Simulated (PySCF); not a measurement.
Checking a proposed structure

A compound C5H7ClO2 gives the data below (simulated from a calculation) and was assigned the structure `C=C(Cl)OC(=O)CC`.

13C{1H} NMR (computed): δ 171.4 (C), 147.0 (C), 124.2 (CH), 22.5 (CH3), 16.4 (CH3).

1H NMR (300 MHz, computed): δ 5.76 (q, 1H), 2.21 (s, 3H), 1.66 (d, 3H).

- geometry: GFN2-xTB
- NMR shieldings at PBE0/pcSseg-1/GIAO
- run in PySCF 2.14.0 with density-fitted response routines
- non-relativistic, no solvent model, equivalent nuclei averaged, a single conformation

References, each an isolated molecule treated in the same way: TMS for 1H (σ = 31.72 ppm), 13C (σ = 186.93 ppm).

Problem. Compare with the shifts computed for the proposed structure, pairing carbons in order of shift.

Solution. Atom-mapped SMILES (the numbers label the heavy atoms): `[CH2:1]=[C:2]([Cl:3])[O:4][C:5](=[O:6])[CH2:7][CH3:8]` (H(Xn): hydrogen on atom n).

| atom | computed for proposal | given list | difference |
| --- | --- | --- | --- |
| C5 | 177.4 | 171.4 | +6.0 |
| C2 | 154.5 | 147.0 | +7.5 |
| C1 | 105.5 | 124.2 | -18.7 |
| C7 | 32.5 | 22.5 | +10.0 |
| C8 | 10.6 | 16.4 | -5.8 |

The rms difference is 10.8 ppm and the largest -18.7 ppm at C1 (β carbon of an enol-ether or enamine type C=C). The carbon types in order of shift don't match either: C, C, CH2, CH2, CH3 for the proposal against C, C, CH, CH3, CH3 in the data. The proposal doesn't fit.

Problem. Which isomer fits?

Solution. SMILES C/C=C(/Cl)OC(C)=O.

1. Carbon types of the structure: 2 × C, 1 × CH, 2 × CH3, which accounts for all hydrogens.
2. δC 171.4: ester carbonyl carbon; lone-pair donation from the attached heteroatom keeps it upfield of a ketone carbonyl.
3. δC 147.0: alkene carbon bearing oxygen; an sp2 carbon further deshielded by the attached heteroatom.
4. δC 124.2: β carbon of an enol-ether or enamine type C=C.
5. δH 2.21: hydrogen on a methyl carbon α to a carbonyl; α to C=O.

This is the structure that produced the data.

Carbons that carry Cl, above all several Cl atoms, come out too deshielded, partly because spin–orbit coupling is missing. Shifts are as computed. Against solution values, carbons near 30 ppm lie about +3 ppm off and those near 130 ppm about +5 ppm; carbons on Cl a further +6 ppm. Of 1309 compounds with measured shifts, 239 miss one by over three times the rms of a fit or turn the order of signals round; such compounds aren't used in these exercises. Multiplicities follow the n + 1 count of equivalent neighbours, as no J values were calculated; m marks all less simple cases, F and P coupling included.

Of two timed runs behind this (PBE0/pcSseg-1 NMR shielding; inputs of 15 atoms), the shorter took 22 s of wall time and the longer 25 s, on one thread of Arm Neoverse V2 (where recorded). Some hosts were shared with other jobs.
